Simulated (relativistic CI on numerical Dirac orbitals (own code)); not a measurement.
# Line list: Electric-dipole lines, Rn⁶²⁺

Calculated at this level of theory: Dirac-Coulomb-Breit CI, KLI orbitals optimised for each configuration, a model potential for QED, unscaled Slater integrals (own radial code, finite nucleus).

CI space (outside the closed core [Ne]): 3s2.3p6.3d6, 3s2.3p5.3d7, 3s2.3p4.3d8, 3s.3p6.3d7, 3p6.3d8, 3s.3p5.3d8, 3s2.3p6.3d5.4s, 3s2.3p6.3d5.4p, 3s2.3p4.3d7.4s, 3s2.3p6.3d5.4d, 3s2.3p5.3d6.4s, 3s2.3p6.3d5.4f, 3s2.3p6.3d4.4s2, 3s.3p6.3d6.4s, 3p6.3d7.4s, 3s2.3p6.3d5.5s. Levels of other configurations are missing.

```csv
λ vac (Å),Lower,Upper,A (s⁻¹),log gf,S velocity/length
10.958,3s2.3p6.3d6 3H_5 [20],3s2.3p5.3d7 3F°_4 [159],8.83e+12,0.16,0.84
10.960,3s2.3p6.3d6 1I_6 [21],3s2.3p5.3d7 3G°_5 [161],1.35e+13,0.43,0.83
11.078,3s2.3p6.3d6 1G_4 [31],3s2.3p5.3d7 1G°_4 [187],1.31e+13,0.34,0.91
11.082,3s2.3p6.3d6 3D_3 [10],3s2.3p5.3d7 3D°_2 [128],8.81e+12,-0.09,0.86
11.097,3s2.3p6.3d6 3H_6 [7],3s2.3p5.3d7 3G°_5 [122],1.30e+13,0.42,0.83
11.100,3s2.3p6.3d6 3G_5 [8],3s2.3p5.3d7 3G°_5 [122],5.35e+12,0.04,0.91
11.132,3s2.3p6.3d6 5D_3 [4],3s2.3p5.3d7 3F°_4 [121],4.68e+12,-0.11,0.95
11.137,3s2.3p6.3d6 5D_4 [5],3s2.3p5.3d7 3F°_4 [121],5.81e+12,-0.01,0.91
11.141,3s2.3p6.3d6 1G_4 [12],3s2.3p5.3d7 3F°_3 [132],1.21e+13,0.20,0.86
11.233,3s2.3p6.3d6 3G_5 [8],3s2.3p5.3d7 3F°_4 [121],5.13e+12,-0.06,0.84
11.294,3s2.3p6.3d6 1I_6 [21],3s2.3p5.3d7 3I°_6 [156],6.67e+12,0.22,0.89
12.468,3s2.3p5.3d7 5G°_6 [34],3s.3p6.3d7 5F_5 [181],1.09e+13,0.45,0.91
20.377,3s2.3p6.3d6 3P_2 [2],3s2.3p5.3d7 3P°_1 [46],2.38e+12,-0.35,0.86
20.450,3s2.3p6.3d6 5D_4 [5],3s2.3p5.3d7 3F°_3 [69],2.00e+12,-0.06,0.75
20.543,3s2.3p6.3d6 5D_3 [4],3s2.3p5.3d7 5D°_2 [68],1.84e+12,-0.23,0.81
20.580,3s2.3p6.3d6 3F_4 [1],3s2.3p5.3d7 3D°_3 [44],3.54e+12,0.20,0.75
20.589,3s2.3p6.3d6 5D_4 [5],3s2.3p5.3d7 3G°_3 [67],1.38e+12,-0.21,0.76
20.613,3s2.3p6.3d6 3G_5 [8],3s2.3p5.3d7 3F°_4 [71],3.13e+12,0.25,0.73
20.660,3s2.3p6.3d6 3H_6 [7],3s2.3p5.3d7 3G°_5 [70],3.01e+12,0.33,0.72
21.044,3s2.3p6.3d6 1I_6 [21],3s2.3p5.3d7 1H°_5 [95],2.84e+12,0.32,0.70
21.106,3s2.3p6.3d6 1G_4 [12],3s2.3p5.3d7 3F°_3 [78],1.82e+12,-0.07,0.74
21.118,3s2.3p6.3d6 3F_4 [1],3s2.3p5.3d7 3F°_4 [42],2.83e+12,0.23,0.86
21.122,3s2.3p6.3d6 3H_5 [20],3s2.3p5.3d7 3G°_4 [93],2.21e+12,0.12,0.74
21.355,3s2.3p6.3d6 1G_4 [12],3s2.3p5.3d7 1G°_4 [74],1.45e+12,-0.05,0.84
21.454,3s2.3p6.3d6 3P_2 [2],3s2.3p5.3d7 3D°_3 [43],9.13e+11,-0.36,0.90
21.560,3s2.3p6.3d6 5D_3 [4],3s2.3p5.3d7 5D°_3 [58],1.81e+12,-0.05,0.82
21.667,3s2.3p6.3d6 3H_6 [7],3s2.3p5.3d7 3H°_6 [62],1.79e+12,0.21,0.79
21.727,3s2.3p6.3d6 5D_4 [5],3s2.3p5.3d7 3F°_4 [56],1.19e+12,-0.12,0.84
21.774,3s2.3p6.3d6 3P_2 [2],3s2.3p5.3d7 3P°_2 [40],1.60e+12,-0.25,0.78
22.774,3s2.3p6.3d6 3F_4 [1],3s2.3p5.3d7 3G°_5 [35],4.99e+11,-0.37,0.92
```

Terms are leading LS components. Brackets give the number of a level in order of energy, since labels repeat. The list gives strong lines, with weight on those to low levels, among the lowest 200 of 2582 levels, so that lines to higher ones, which can be the strongest, are missing. Levels whose partners in the same complex of configurations lie outside the list can be far off, and so can their lines. Rates are taken at the computed energies, electric ones in the length gauge. A velocity-to-length ratio far from 1 marks an uncertain rate.

At this charge energies of transitions that change n are usually good to better than 1 %, and those within a shell (Δn = 0) to a few per cent.

LS names give the leading component of a level, which can be under half, so a name can repeat, a term be missing and a line seem to break the LS rules.

Time and hardware: the run behind this took 1.8 s (wall time) on one thread (processor not recorded).
